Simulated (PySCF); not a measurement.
Here is a job for PySCF.
```python
from pyscf import gto, scf, cc

mol = gto.M(
    atom='''
C    -0.01148162    0.02136311   -1.19190098
C     0.00092956   -0.00172957    0.09649676
H     0.00249612    0.94826436   -1.73006124
H    -0.03614064   -0.88566416   -1.76255958
O     0.01211961   -0.02255018    1.25813077
''',
    basis='6-31g**',
    verbose=4,
)

mf = scf.RHF(mol)
mf.kernel()

mycc = cc.CCSD(mf, frozen=3)
mycc.kernel()
et = mycc.ccsd_t()
print('E(CCSD(T)) = %.10f' % (mycc.e_tot + et))
```

**Question.** What does this run give for the SCF-reference Mulliken (on the basis functions themselves) charges in atom order, SCF-reference dipole moment, SCF-reference HOMO energy?

**Answer.** 
* **SCF-reference Mulliken (on the basis functions themselves) charges in atom order**: C1 -0.49, C2 0.56, H3 0.19, H4 0.19, O5 -0.46
* **SCF-reference dipole moment**: 1.88 D
* **SCF-reference HOMO energy**: -9.91 eV
